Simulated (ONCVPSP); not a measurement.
## At (Z = 85): variants of one ONCV potential

Base potential:

- Element: At
- Generator: ONCVPSP 4.0.1
- Type: optimised norm-conserving Vanderbilt (ONCV)
- Functional: PBEsol
- Relativity: scalar-relativistic
- Frozen core: [Kr] 4d10 4f14
- Valence charge: 25
- Reference configuration: 5s2 5p6 5d10 6s2 6p3 (charge +2)
- Partial waves: 5s+6s: rc 1.40 bohr, ncon 5, nbas 10, qcut 10.4 1/bohr, 2 projectors; 5p+6p: rc 1.55 bohr, ncon 4, nbas 8, qcut 9.6 1/bohr, 2 projectors; 5d: rc 1.40 bohr, ncon 4, nbas 9, qcut 8.9 1/bohr, 3 projectors, debl 2.7 Ha
- Local potential: polynomial inside 0.95 bohr (lpopt 5, dvloc0 6 Ha)
- Core correction: Teter function, fcfact 3.75, rcfact 1.6

Cutoffs, loose and tight: the cutoffs (Ha) at which the residual kinetic energy of the hardest occupied pseudo-wave falls to 1 and 0.1 mHa per electron. They do not see the model core or the augmentation charge, which bear on the density cutoff. Test errors are all-electron minus pseudo excitation energies from the reference, over the configurations 5s2 5p6 5d10 6s2 6p5; 5s2 5p6 5d10 6s2 6p4; 5s2 5p6 5d10 6s2 6p2; 5s2 5p6 5d9 6s2 6p6. A dash means not determined; rows that change the core or the reference have their own tests.

A true bound ghost makes a file unfit for plane-wave use even where its test errors are small: the radial tests pick states by their node count and pass the ghost by.

```tsv
change	outcome	cutoff, loose	cutoff, tight	bound ghosts	GHOST(+) flags above zero	largest test error (meV)
base	generated	40 Ha	47 Ha	none	s	-23
p: nproj 3	generated	40 Ha	47 Ha	none	s	-23
d: qcut 8	generated	40 Ha	47 Ha	none	s	-20
local potential polynomial inside 0.90 bohr (lpopt 5, dvloc0 0 Ha)	generated	40 Ha	47 Ha	none	s, p	-22
local potential polynomial inside 0.95 bohr (lpopt 5, dvloc0 -2.5 Ha)	generated	40 Ha	47 Ha	none	s	-23
d: rc 1.02	generated	40 Ha	169 Ha	d	s, d	-20
fully relativistic	generated	40 Ha	47 Ha	none	s	-21
s: qcut 8.6; p: qcut 7.9; d: qcut 7.4	generated	32 Ha	100 Ha	none	s	-17
core correction Teter function, fcfact 4.3, rcfact 1.6	generated	40 Ha	47 Ha	none	s	-24
```

Q: What comes out with this change to the base: reference 5s2 5p6 5d10 6s1 6p6?

A: outcome: generated; cutoff, loose: 41 Ha; cutoff, tight: 47 Ha; bound ghosts: none; GHOST(+) flags above zero: s; largest test error (meV): -29.

Q: What comes out with this change to the base: core correction Teter function, fcfact 3.75, rcfact 1.72?

A: outcome: generated; cutoff, loose: 40 Ha; cutoff, tight: 47 Ha; bound ghosts: none; GHOST(+) flags above zero: s; largest test error (meV): -33.

Q: What comes out with this change to the base: core correction none?

A: outcome: generated; cutoff, loose: 40 Ha; cutoff, tight: 47 Ha; bound ghosts: none; GHOST(+) flags above zero: s; largest test error (meV): -14.

Timing: 12 timed runs behind this needed 5.8 to 9.4 s of wall time each (median 6.3 s), on one thread (processor not recorded).
